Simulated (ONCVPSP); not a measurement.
## Cutoff test, polonium, ONCV

| Quantity | Value |
| --- | --- |
| Element | Po (Z = 84) |
| Generator | ONCVPSP 4.0.1 |
| Type | optimised norm-conserving Vanderbilt (ONCV) |
| Functional | PW91 |
| Relativity | scalar-relativistic |
| Frozen core | [Xe] 4f14 |
| Valence charge | 16 |
| Reference configuration | 5d10 6s2 6p4 |
| Partial waves | 6s: rc 1.90 bohr, ncon 4, nbas 8, qcut 3.5 1/bohr, 1 projector; 6p: rc 1.95 bohr, ncon 5, nbas 8, qcut 4.6 1/bohr, 2 projectors, debl 1.3 Ha; 5d: rc 1.75 bohr, ncon 3, nbas 7, qcut 8.3 1/bohr, 3 projectors, debl 0.6 Ha |
| Local potential | polynomial inside 1.45 bohr (lpopt 5, dvloc0 0 Ha) |
| Core correction | polynomial model core, fcfact 0.6 |

In the d channel the program set the typed energies aside and used -1.222, 0.250, 0.850 Ha.

For each optimised wave give the share of its norm inside rc, the residual kinetic energy above qcut (Ha) and the cutoffs (Ha) for errors of 10, 1, 0.1 and 0.01 mHa per electron.

```json
{"wave": "6s", "norm inside rc": "0.453", "residual KE": "4.9e-03", "10 mHa": "5.4", "1 mHa": "15.1", "0.1 mHa": "43.4", "0.01 mHa": "50.7"}
{"wave": "6p", "norm inside rc": "0.195", "residual KE": "5.2e-03", "10 mHa": "3.9", "1 mHa": "41.0", "0.1 mHa": "50.9", "0.01 mHa": "57.3"}
{"wave": "p projector 2", "norm inside rc": "0.195", "residual KE": "2.7e-03", "10 mHa": "7.7", "1 mHa": "28.2", "0.1 mHa": "64.5", "0.01 mHa": "72.9"}
{"wave": "5d", "norm inside rc": "0.899", "residual KE": "1.7e-06", "10 mHa": "21.1", "1 mHa": "25.6", "0.1 mHa": "29.2", "0.01 mHa": "32.0"}
{"wave": "d projector 2", "norm inside rc": "0.043", "residual KE": "4.2e-07", "10 mHa": "16.3", "1 mHa": "22.1", "0.1 mHa": "26.8", "0.01 mHa": "30.3"}
{"wave": "d projector 3", "norm inside rc": "0.047", "residual KE": "7.4e-07", "10 mHa": "17.1", "1 mHa": "22.9", "0.1 mHa": "27.5", "0.01 mHa": "31.1"}
```

The occupied waves need 41 Ha and 51 Ha for 1 and 0.1 mHa. Note: ghosts flagged at negative energy: s at -130.3 eV, p at -120.8 eV; GHOST(+) flagged for p at 89.0 eV. A true bound ghost makes a file unfit for plane-wave use.

Run time: the ONCVPSP run behind this took 3.6 s of wall time on one thread (processor not recorded).
